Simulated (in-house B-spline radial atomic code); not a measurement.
A radial electron density 4πr²n(r) was computed for an atom or ion in its tabulated ground configuration with a B-spline radial code for spherical atoms; method: Dirac-Hartree-Fock, average of configuration. Columns: r (bohr), 4πr²n(r) (electrons per bohr), bar.

```
0.000367    3.427 #
0.000459    4.833 #
0.000573    6.752 ##
0.000716    9.387 ###
0.000894    12.94 ####
 0.00112    17.78 #####
 0.00139    23.86 #######
 0.00174    32.01 #########
 0.00218    42.33 ############
 0.00272    54.67 ###############
  0.0034    69.14 ###################
 0.00424    84.79 #######################
  0.0053    100.6 ############################
 0.00662    114.5 ###############################
 0.00827    123.8 ##################################
  0.0103    126.8 ###################################
  0.0129    123.1 ##################################
  0.0161      116 ################################
  0.0201    111.7 ###############################
  0.0252    117.5 ################################
  0.0314    134.5 #####################################
  0.0392    154.2 ##########################################
   0.049    160.9 ############################################
  0.0612    147.7 ########################################
  0.0765    130.2 ####################################
  0.0956    132.9 ####################################
   0.119    150.4 #########################################
   0.149    146.7 ########################################
   0.186    111.8 ###############################
   0.233    88.95 ########################
   0.291    100.2 ###########################
   0.363    102.9 ############################
   0.453    73.42 ####################
   0.566     42.3 ############
   0.708    30.98 ########
   0.884    26.45 #######
     1.1     18.4 #####
    1.38    10.15 ###
    1.72    5.475 #
    2.15    2.957 #
    2.69    1.334 
    3.36   0.4173 
    4.19  0.07901 
    5.24 0.007585 
    6.55 0.0003192 
    8.18 4.819e-06
```

Which atom or ion is it?
A. Rn3+
B. Bi3+
C. At2+
D. At3+

D. The area under the curve, ∫4πr²n dr = ∫r·4πr²n d(ln r) on this logarithmic grid, is 82 electrons, which only this option has. The configuration is [Xe] 4f14 5d10 6s2 6p2.

A run of the calculation behind this took 1.9 s of wall time on one thread (processor not recorded).
